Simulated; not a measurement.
P+, 14 electrons, occupied as [Ne] 3p2 4p2 (not the ground configuration).

Calculated with a radial shooting solver on a logarithmic mesh with Libxc functionals: non-relativistic Kohn-Sham, RPBE, spin-polarised, spherical densities, point nucleus; open shells are filled with parallel spins first.

Energy parts (eV):
part                      energy
total                  -9229.406
kinetic                 9218.510
electron-nucleus      -21656.041
Hartree                 3817.677
exchange-correlation    -609.553

Orbitals (lengths in bohr, moments of r in powers of bohr; <r^-3> diverges for s and p1/2):
| orbital | occ. | eigenvalue (eV) | <r^-3> |
|---|---|---|---|
| 1s up | 1 | -2106.480 | - |
| 1s down | 1 | -2106.105 | - |
| 2s up | 1 | -200.3296 | - |
| 2s down | 1 | -199.8547 | - |
| 2p up | 3 | -151.7123 | 63.06 |
| 2p down | 3 | -151.0875 | 63.01 |
| 3p up | 2 | -25.2058 | 6.353 |
| 4p up | 2 | -7.1501 | 1.098 |

The highest occupied level is 4p up at -7.150 eV. The density falls to 0.001 e/bohr^3 at r = 5.67 bohr. Virial ratio -V/T = 2.00118.

The calculation behind this took 0.14 s of wall time on one thread (processor not recorded).
